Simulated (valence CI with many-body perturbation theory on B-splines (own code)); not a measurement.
**Energy levels of Bh LVII**

Level of theory: configuration interaction combined with many-body perturbation theory (CI+MBPT): five valence electrons over a frozen Dirac-Fock core [Kr] 4d10, a basis of 7 s, 7 p, 7 d, 7 f, 4 g, 2 h functions for each j, with the one-electron correlation potential Σ1 (screened to all orders), the two-electron term Σ2, the three-electron term Σ3, Breit, model QED; selected single and double excitations, second order for the rest, scaled by the run's own slope (own B-spline code, finite nucleus).

No measured spectrum was set against this ion. As an estimate, large intervals hold to a few tenths of a per cent, small ones and those within an open d or f shell to about a per cent. Among the levels kept, up to 940 cm⁻¹ of a level comes from second order outside the variational space, and about a tenth of that is noise between levels of different J, which matters for small intervals. Only levels of the ground parity were solved; by the run's estimate the other parity begins above the list, which can be wrong where configurations are misplaced. The start configuration was taken from a lighter ion of the sequence.

Levels 46 to 90 of 193, with energies above the lowest level, (4f5/2^5) J=5/2. "Leading %" is the weight of the configuration and term that name the level; weights of strongly mixed levels are sums over their largest components and can fall short. In the jj column 3d3/2^4 stands for four electrons in 3d with j = 3/2. Lifetimes count E1, E2, E3, M1 and M2 decay at the calculated energies, and are blank where another channel may lead or the interval is too uncertain; long ones can be off by a factor of two.

```
No.  Configuration  Term     J  E (cm⁻¹)  Leading %  Lifetime  Second component              Leading jj
 46            4f5   2H°  11/2    633060         38                25 % 4f5 4H°  4f5/2^3 4f7/2^2 (97 %)
 47            4f5   2G°   9/2    636030         28   14.2 μs      21 % 4f5 4F°  4f5/2^3 4f7/2^2 (92 %)
 48            4f5   2D°   5/2    638200         36   6.85 μs      26 % 4f5 4F°  4f5/2^3 4f7/2^2 (97 %)
 49            4f5   4G°   7/2    638370         25   3.00 μs      25 % 4f5 2F°  4f5/2^3 4f7/2^2 (94 %)
 50            4f5   2I°  13/2    639710         29   6.34 μs      25 % 4f5 2K°  4f5/2^3 4f7/2^2 (96 %)
 51            4f5   4P°   1/2    669900         48   1.88 μs      37 % 4f5 4D°  4f5/2^3 4f7/2^2 (98 %)
 52            4f5   4F°   3/2    676650         31   1.62 μs      28 % 4f5 4D°  4f5/2^3 4f7/2^2 (94 %)
 53            4f5   4I°   9/2    683690         22   2.10 μs      18 % 4f5 2H°  4f5/2^3 4f7/2^2 (92 %)
 54            4f5   6P°   7/2    687150         34   3.46 μs      21 % 4f5 2G°  4f5/2^3 4f7/2^2 (87 %)
 55            4f5   4I°  13/2    691060         28                21 % 4f5 4H°  4f5/2^3 4f7/2^2 (94 %)
 56            4f5   2L°  17/2    707490         39   29.0 μs      36 % 4f5 4K°  4f5/2^3 4f7/2^2 (94 %)
 57            4f5   2H°  11/2    710860         29                22 % 4f5 2I°  4f5/2^3 4f7/2^2 (88 %)
 58            4f5   2H°   9/2    723500         32                24 % 4f5 2G°  4f5/2^3 4f7/2^2 (94 %)
 59            4f5   2K°  15/2    737230         32   16.6 μs      26 % 4f5 4I°  4f5/2^3 4f7/2^2 (85 %)
 60            4f5   2I°  13/2    749870         42                28 % 4f5 2K°  4f5/2^3 4f7/2^2 (89 %)
 61            4f5   2H°  11/2    751390         34                26 % 4f5 4H°  4f5/2^3 4f7/2^2 (93 %)
 62            4f5   4D°   5/2    752540         34   4.06 μs      18 % 4f5 2F°  4f5/2^3 4f7/2^2 (88 %)
 63            4f5   2F°   7/2    754050         36                24 % 4f5 4F°  4f5/2^3 4f7/2^2 (88 %)
 64            4f5   4F°   9/2    754340         28                23 % 4f5 4G°  4f5/2^3 4f7/2^2 (94 %)
 65            4f5   4F°   5/2    764860         35                22 % 4f5 2F°  4f5/2^3 4f7/2^2 (88 %)
 66            4f5   4I°  11/2    771860         33    943 ns      30 % 4f5 6H°  4f5/2^2 4f7/2^3 (89 %)
 67            4f5   6H°  15/2    772280         34   1.30 μs      22 % 4f5 4M°  4f5/2^2 4f7/2^3 (91 %)
 68            4f5   2P°   3/2    776460         30                25 % 4f5 4D°  4f5/2^3 4f7/2^2 (84 %)
 69            4f5   6H°  13/2    780890         35   1.28 μs      22 % 4f5 2K°  4f5/2^2 4f7/2^3 (85 %)
 70            4f5   6F°   7/2    791480         26    888 ns      23 % 4f5 4H°  4f5/2^2 4f7/2^3 (92 %)
 71            4f5   4F°   5/2    792930         35    944 ns      29 % 4f5 4G°  4f5/2^2 4f7/2^3 (95 %)
 72            4f5   4D°   1/2    795120         43                38 % 4f5 2P°  4f5/2^3 4f7/2^2 (83 %)
 73            4f5   4G°   9/2    799240         22   1.13 μs      18 % 4f5 2G°  4f5/2^2 4f7/2^3 (91 %)
 74            4f5   4K°  17/2    799520         42   1.88 μs      35 % 4f5 4M°  4f5/2^2 4f7/2^3 (97 %)
 75            4f5   4M°  19/2    803070         63   2.22 μs      23 % 4f5 2M°  4f5/2^2 4f7/2^3 (99 %)
 76            4f5   2F°   7/2    807870         31                29 % 4f5 2G°  4f5/2^3 4f7/2^2 (79 %)
 77            4f5   4D°   3/2    810520         37   1.03 μs      27 % 4f5 6F°  4f5/2^2 4f7/2^3 (90 %)
 78            4f5   4K°  15/2    818510         52   2.06 μs      21 % 4f5 4L°  4f5/2^2 4f7/2^3 (96 %)
 79            4f5   4M°  21/2    818610         51                47 % 4f5 2O°  4f5/2^2 4f7/2^3 (98 %)
 80            4f5   4I°   9/2    819170         26   1.32 μs      25 % 4f5 4G°  4f5/2^2 4f7/2^3 (94 %)
 81            4f5   4L°  19/2    822220         49   2.50 μs      34 % 4f5 2N°  4f5/2^2 4f7/2^3 (99 %)
 82            4f5   4P°   1/2    822690         66   1.28 μs      21 % 4f5 4D°  4f5/2^2 4f7/2^3 (96 %)
 83            4f5   2H°   9/2    825200         37                29 % 4f5 2G°  4f5/2^3 4f7/2^2 (79 %)
 84            4f5   6F°  11/2    831780         28   1.62 μs      18 % 4f5 2H°  4f5/2^2 4f7/2^3 (87 %)
 85            4f5   2M°  17/2    837270         41                36 % 4f5 2L°  4f5/2^2 4f7/2^3 (98 %)
 86            4f5   4H°  13/2    838230         38   1.82 μs      36 % 4f5 2K°  4f5/2^2 4f7/2^3 (96 %)
 87            4f5   4G°   5/2    841030         22   1.08 μs      18 % 4f5 2D°  4f5/2^2 4f7/2^3 (91 %)
 88            4f5   4K°  11/2    842610         23   1.57 μs      20 % 4f5 4H°  4f5/2^2 4f7/2^3 (96 %)
 89            4f5   4D°   7/2    844050         39   1.98 μs      32 % 4f5 4F°  4f5/2^2 4f7/2^3 (89 %)
 90            4f5   4H°   7/2    853060         29   1.22 μs      18 % 4f5 4G°  4f5/2^2 4f7/2^3 (91 %)
```

Where two levels of one J and parity lie close, their mixing, g and order are uncertain.

Time and hardware: the run behind this needed 6.1 min (wall time) on one thread of Intel Xeon at 2.3 GHz. The host was shared, so the time is rough.
